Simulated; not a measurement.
Calculated with an electronic-structure code (gas phase, PBE0-D4/def2-TZVP geometries, no zero-point term in ΔE). CCSD(T)/CBS is the MP2 limit (def2-TZVPP, def2-QZVPP) plus CCSD(T) − MP2 in def2-TZVPP, frozen cores. Functionals use def2-TZVPP. B3LYP here is the variant with VWN-RPA as its local correlation; programs differ in this. HSE06 is defined as in plane-wave codes. Each species was taken in one conformer, which may not be the lowest.

Consider the substitution at a C–C bond: `CC[O][Al]([Cl])[Cl]` + `BNC` → `BN(C)C` + `C[O][Al]([Cl])[Cl]`.

```json
{"level": "BLYP-D4", "ΔE (kcal/mol)": "7.9", "difference from CCSD(T)/CBS": "-0.6"}
{"level": "B3LYP-D4", "ΔE (kcal/mol)": "8.3", "difference from CCSD(T)/CBS": "-0.2"}
{"level": "r2SCANh-D4", "ΔE (kcal/mol)": "8.8", "difference from CCSD(T)/CBS": "0.3"}
{"level": "HSE06-D4", "ΔE (kcal/mol)": "8.6", "difference from CCSD(T)/CBS": "0.1"}
{"level": "B2PLYP", "ΔE (kcal/mol)": "8.5", "difference from CCSD(T)/CBS": "0.0"}
{"level": "r2SCAN", "ΔE (kcal/mol)": "8.8", "difference from CCSD(T)/CBS": "0.3"}
{"level": "B3LYP", "ΔE (kcal/mol)": "8.6", "difference from CCSD(T)/CBS": "0.1"}
{"level": "r2SCANh", "ΔE (kcal/mol)": "8.8", "difference from CCSD(T)/CBS": "0.3"}
{"level": "r2SCAN0", "ΔE (kcal/mol)": "8.9", "difference from CCSD(T)/CBS": "0.4"}
{"level": "RPA@PBE/def2-TZVPP", "ΔE (kcal/mol)": "7.5", "difference from CCSD(T)/CBS": "-1.0"}
{"level": "CCSD/def2-SVP", "ΔE (kcal/mol)": "8.3", "difference from CCSD(T)/CBS": "-0.2"}
{"level": "CCSD(T)/def2-SVP", "ΔE (kcal/mol)": "8.1", "difference from CCSD(T)/CBS": "-0.4"}
{"level": "MP2/def2-TZVPP", "ΔE (kcal/mol)": "8.2", "difference from CCSD(T)/CBS": "-0.3"}
{"level": "CCSD/def2-TZVPP", "ΔE (kcal/mol)": "8.4", "difference from CCSD(T)/CBS": "-0.1"}
{"level": "CCSD(T)/def2-TZVPP", "ΔE (kcal/mol)": "8.2", "difference from CCSD(T)/CBS": "-0.3"}
{"level": "CCSD/CBS(def2)", "ΔE (kcal/mol)": "8.7", "difference from CCSD(T)/CBS": "0.2"}
{"level": "CCSD(T)/CBS", "ΔE (kcal/mol)": "8.5", "difference from CCSD(T)/CBS": "0"}
```

Largest T1 diagnostic among the species: 0.012.

In def2-TZVPP, CCSD(T) changes the Hartree–Fock value by −1.0 kcal/mol (the triples alone add −0.2 kcal/mol) and MP2 changes it by −1.0 kcal/mol. Leaving LDA and LC-ωPBE aside and taking each functional with its dispersion term where it has one, the values, not all of them listed here, spread over 1.2 kcal/mol, from revPBE-D4 to B97M-V.

CCSD(T)/CBS has its own doubt, a few kJ/mol and more with outer-core shells, so smaller differences from it don't rank the levels.

Wall-clock times of runs on species here (8 to 12 atoms): LC-wPBE/def2-TZVPP single point (2 runs), 0.85 to 2.3 s each on 4 threads; BLYP-D4/def2-TZVPP single point (4 runs), 0.75 to 4.9 s each on 2 to 4 threads; CCSD(T)/def2-SVP single point (4 runs), 0.6 to 8.5 s each on 2 to 4 threads; r2SCANh-D4/def2-TZVPP single point (4 runs), 1.5 to 11 s each on 2 to 4 threads; PBE0-D4/def2-TZVP relaxation (4 runs), 4.7 to 36 s each on 2 to 4 threads; PBE0-D4/def2-TZVP vibrational analysis (4 runs), 28 s to 5 min each on 2 to 4 threads. They ran on various Arm Neoverse and Intel Xeon processors (where recorded). Some hosts were shared, and the program was a development build.
